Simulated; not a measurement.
Reactions of C7H12O2 (`CCC(=O)CC(=O)CC`).

Isolated molecules relaxed with PBE0-D4/def2-TZVP; ΔE leaves out vibrations. CCSD(T)/CBS is the MP2 limit (def2-TZVPP, def2-QZVPP) plus CCSD(T) − MP2 in def2-TZVPP, frozen cores. This one scheme is used for every species. DFT in def2-TZVPP. Triplets are unrestricted, without spin–orbit coupling. One conformer a species, not always the lowest.

```tsv
reaction	CCSD(T)/CBS(def2) (kcal/mol)
`CCC(=O)CC(=O)CC` → `CC(=O)CC(=O)C(C)C`	?
`CCC(=O)CC(=O)CC` + H₂ → `CCC(C)=O` + `CCC=O`	-6.4
`CCC(=O)CC(=O)CC` + NH₃ → `CCC(N)=O` + `CCC(C)=O`	-8.9
`CCC(=O)CC(=O)CC` + CH₄ → `CCC(=O)CC` + `CCC=O`	9.3
`CCC(=O)CC(=O)CC` + `[F][Al]([F])[SH]` → `C[S][Al]([F])[F]` + `CCC(=O)CC(C)=O`	?
`CCC(=O)CC(=O)CC` → `CCC(=O)CC(C)=O` + `[CH2]` (triplet)	104.8
`CCC(=O)CC(=O)CC` + `CC=O` → `CCC(=O)CC(C)=O` + `CCC=O`	1.2
`CCC(=O)CC(=O)CC` + `O[SiH](S)S` → `CS[SiH](O)S` + `CCC(=O)CC(C)=O`	3.0
```

Task: Fill in the missing values. (Best estimate.)

Result: Computed: `CCC(=O)CC(=O)CC` → `CC(=O)CC(=O)C(C)C`: -0.1 kcal/mol; `CCC(=O)CC(=O)CC` + `[F][Al]([F])[SH]` → `C[S][Al]([F])[F]` + `CCC(=O)CC(C)=O`: +5.4 kcal/mol.

Largest T1 diagnostic: 0.014, for `CC=O`.

Wall times of runs on species here: PBE0-D4/def2-TZVP vibrational analysis (12 runs), 0.15 s to 4.4 min each. They ran on 2 to 4 threads of various AMD EPYC, Arm Neoverse and Intel Xeon processors (where recorded), plus one NVIDIA H100 GPU for one of the runs. Some shared hosts and GPUs; development build.
